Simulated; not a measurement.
Spin states of diphosphane, started from a rough parent molecule geometry. Each multiplicity (1, 3) was relaxed separately, from its own r2SCANh/def2-TZVP geometry; that of the singlet:

```xyz
6

P     -1.0662    -0.3713     0.4328
P      1.0534     0.2530     0.5370
H     -1.5768     0.9477     0.5025
H     -1.2275    -0.4581    -0.9720
H      1.5662    -1.0457     0.3007
H      1.2509     0.6744    -0.8010
```

Charge 0. Energies are electronic, without zero-point terms. Runs at multiplicity 5 are not shown (unconverged, doubtful or too high), so this orders the listed states alone. The multiplicity alone is fixed; the spatial state is the one that the search reached.

Results with frozen-core CCSD(T)/def2-TZVP (restricted for the singlet, unrestricted otherwise):

```csv
state,ΔE (kcal/mol),<S²> of the reference,point group,bonding,Hessian
singlet,0.0,0.00,C2,same bonds,minimum
triplet,56.7,2.04,C1 (nearly Cs),complex of H2P + H2P (closest contact P···P 3.8 Å),shallow minimum of a very loose contact (lowest mode 34 cm⁻¹)
```

- singlet: Bond lengths (Å): P1–P2 2.229, P1–H3 1.417, P1–H4 1.417, P2–H5 1.417, P2–H6 1.417; angles (°): P2–P1–H3 94.8, P2–P1–H4 99.8, H3–P1–H4 94.1, P1–P2–H5 94.8, P1–P2–H6 99.8, H5–P2–H6 94.1.
- triplet: Bond lengths (Å): P1–H3 1.421, P1–H4 1.422, P2–H5 1.421, P2–H6 1.421; angles (°): H3–P1–H4 92.3, H5–P2–H6 92.1; closest contact between the pieces: P1···P2 3.79.

triplet: Which piece holds the spin is not read from the run.
triplet: Distances between the pieces and their soft modes are only loosely converged.
